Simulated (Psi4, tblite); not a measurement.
How GFN2-xTB and SAPT0 compare on the interaction energy at the lowest point of the other level's approach curve of weakly bound pairs.

Values in kJ/mol, from Psi4 and tblite. Where two bases are given, the first is that of GFN2-xTB. SAPT0 is a level with its own limits. The orientations were chosen at GFN2-xTB, which favours that level's own wells.

```json
[
 {"system": "ClCl.[SiH4] singlet", "basis": "— / jun-cc-pVDZ", "GFN2-xTB": "-3.4", "SAPT0": "-1.6", "GFN2-xTB − SAPT0": "-1.8"},
 {"system": "C#C.FF singlet", "basis": "— / jun-cc-pVDZ", "GFN2-xTB": "-1.5", "SAPT0": "-0.3", "GFN2-xTB − SAPT0": "-1.2"},
 {"system": "C=C.FC(F)F singlet", "basis": "— / jun-cc-pVDZ", "GFN2-xTB": "-6.5", "SAPT0": "-7.3", "GFN2-xTB − SAPT0": "0.8"},
 {"system": "COC.O=C=S singlet", "basis": "— / jun-cc-pVDZ", "GFN2-xTB": "-11.6", "SAPT0": "-11.0", "GFN2-xTB − SAPT0": "-0.6"},
 {"system": "CF.[SiH3]Cl singlet", "basis": "— / jun-cc-pVDZ", "GFN2-xTB": "-6.5", "SAPT0": "-3.2", "GFN2-xTB − SAPT0": "-3.3"},
 {"system": "F[Si](F)(F)F.O singlet", "basis": "— / jun-cc-pVDZ", "GFN2-xTB": "-16.2", "SAPT0": "-13.5", "GFN2-xTB − SAPT0": "-2.7"},
 {"system": "FB(F)F.N#N singlet", "basis": "— / jun-cc-pVDZ", "GFN2-xTB": "-3.0", "SAPT0": "-2.1", "GFN2-xTB − SAPT0": "-0.9"},
 {"system": "C1CC1.O=S=O singlet", "basis": "— / jun-cc-pVDZ", "GFN2-xTB": "-13.9", "SAPT0": "-8.2", "GFN2-xTB − SAPT0": "-5.7"},
 {"system": "FB(F)F.FC(F)F singlet", "basis": "— / jun-cc-pVDZ", "GFN2-xTB": "-8.9", "SAPT0": "-7.1", "GFN2-xTB − SAPT0": "-1.9"},
 {"system": "CCC.c1ccncc1 singlet", "basis": "— / jun-cc-pVDZ", "GFN2-xTB": "-10.9", "SAPT0": "-8.3", "GFN2-xTB − SAPT0": "-2.5"},
 {"system": "[C-]#[O+].[SiH3][SiH3] singlet", "basis": "— / jun-cc-pVDZ", "GFN2-xTB": "-3.7", "SAPT0": "-1.3", "GFN2-xTB − SAPT0": "-2.3"}
]
```

**Question.** What do these rows say about the size and sign of the difference from SAPT0?

**Answer.** The mean difference from SAPT0 is -2.0 kJ/mol (median -1.9) and the mean absolute one 2.2 kJ/mol (median 1.9); GFN2-xTB lies above in 1 and below in 10 of 11 cases. It is closest for COC.O=C=S singlet (-0.6), C=C.FC(F)F singlet (0.8), FB(F)F.N#N singlet (-0.9) and furthest off for C1CC1.O=S=O singlet (-5.7), CF.[SiH3]Cl singlet (-3.3), F[Si](F)(F)F.O singlet (-2.7).
